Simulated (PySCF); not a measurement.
Bonds (- single, = double, # triple, : aromatic): C1-C2, C2:C3, C3:C4, C4:C5, C5-C6, C6:C7, C7:C8, C8-Cl9, C8:N10, N10-C11, N10:N12, C5:C13, C13:C14, C14:C2, N12:C6. C1 carries H15, H16, H17; C3 carries H18; C4 carries H19; C7 carries H20; C11 carries H21, H22, H23; C13 carries H24; C14 carries H25.

Computational details: σ from GIAO-PBE0/pcSseg-1, structure optimised with PBE0-D3(BJ)/def2-SVP, in PySCF (fast rotation and ring inversion assumed for equivalent nuclei, one computed conformer, no solvent, relativity neglected).

Referencing at the same level of theory: TMS for 13C (184.41 ppm).

Q: Do the 13C shifts follow the atomic charges (in e)? Tabulate both.

A: 
```csv
atoms,hybridisation,δ (ppm),σ para (ppm),Hirshfeld,IAO,Mulliken,ESP-fitted
C6,sp2,152.1,-210,+0.02,+0.08,+0.37,+0.46
C2,sp2,142.2,-222,+0.01,+0.01,-0.31,+0.39
C8,sp2,135.7,-204,+0.03,+0.02,+0.32,-0.11
C5,sp2,134.4,-211,-0.01,-0.01,-0.26,-0.17
C3/C14,sp2,134.3,-204,-0.06,-0.16,-0.02,-0.36
C4/C13,sp2,129.5,-198,-0.05,-0.15,-0.01,-0.05
C7,sp2,106.1,-178,-0.11,-0.26,-0.26,-0.43
C11,sp3,37.6,-93,-0.06,-0.31,-0.03,-0.33
C1,sp3,23.1,-81,-0.11,-0.42,-0.14,-0.56
```

Correlation coefficients of δ with charge over these carbons: Hirshfeld +0.70, IAO +0.90, Mulliken +0.25, ESP-fitted +0.68; with the paramagnetic shielding -0.99. Among the 7 sp2 carbons alone: Hirshfeld +0.85, IAO +0.89, Mulliken +0.50, ESP-fitted +0.79. With so few points, grouped by hybridisation, these coefficients are fragile. Charge is one influence among several: hybridisation and low-lying excitations act through the paramagnetic term.

Carbons that carry Cl, above all several Cl atoms, come out too deshielded, partly because spin–orbit coupling is missing. Shifts are as computed. Against solution values, carbons near 30 ppm lie about +2 ppm off and those near 130 ppm about +5 ppm; carbons on Cl a further +5 ppm. Of 1211 compounds with measured shifts, 218 miss one by over three times the rms of a fit or turn the order of signals round; such compounds aren't used in these exercises.

Cost: the PBE0/pcSseg-1 NMR shielding run behind this (25 atoms in its input) needed 99 s of wall time on one thread of Arm Neoverse V1, with a peak memory of 1.5 GiB. The host was shared, so the time is rough.
